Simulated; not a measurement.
Reactions of C7H12 (`CC#CCCCC`).

Isolated molecules relaxed with PBE0-D4/def2-TZVP; ΔE leaves out vibrations. CBS: MP2 limit from def2 TZ/QZ plus the TZ coupled-cluster correction, frozen cores. This one scheme is used for every species. Functionals use def2-TZVPP. Triplets are unrestricted, without spin–orbit coupling. def2 core potentials past Kr. For Mo outer-core shells are correlated without core-valence functions, which leaves a few kJ/mol of doubt a bond. Each species was taken in one conformer, which may not be the lowest.

| reaction | CCSD(T)/CBS(def2) (kJ/mol) |
| --- | --- |
| `CC#CCCCC` + `[OH][Mo]([OH])([F])([F])([F])[F]` → `C[O][Mo]([OH])([F])([F])([F])[F]` + `C#CCCCC` | 30 |
| `CC#CCCCC` + H–F → `CC#CCF` + `CCC` | 63 |
| `CC#CCCCC` + CH₄ → `CC#CCCC` + `CC` | ? |
| `CC#CCCCC` → `CC1=C(C)CCC1` | -125 |
| `CC#CCCCC` + H₂ → `CC#CCC` + `CC` | ? |
| `CC#CCCCC` + `NC(=O)[SiH2]Cl` → `CNC(=O)[SiH2]Cl` + `CC#CCCC` | 19 |
| `CC#CCCCC` + H₂ → `CC#CC` + `CCC` | -58 |
| `CC#CCCCC` → `CC#CCCC` + `[CH2]` (triplet) | 436 |
| `CC#CCCCC` → `C[C@@]12CCC[C@@H]1C2` | -88 |
| `CC#CCCCC` + `C=N` → `C=NC#CC` + `CCCC` | ? |

Q: Fill in the missing values. (An estimate is asked.)

A: the program gave: `CC#CCCCC` + CH₄ → `CC#CCCC` + `CC`: +9.5 kJ/mol; `CC#CCCCC` + H₂ → `CC#CCC` + `CC`: -56.4 kJ/mol; `CC#CCCCC` + `C=N` → `C=NC#CC` + `CCCC`: +29.1 kJ/mol.

Largest T1 diagnostic: 0.025, for `[OH][Mo]([OH])([F])([F])([F])[F]`.

Wall times of runs on species here: PBE0-D4/def2-TZVP vibrational analysis (16 runs), 0.15 s to 6.1 min each. They ran on 2 to 4 threads of various AMD EPYC and Intel Xeon processors (where recorded), plus one NVIDIA H100 GPU for 4 of the runs. Some shared hosts and GPUs; development build.
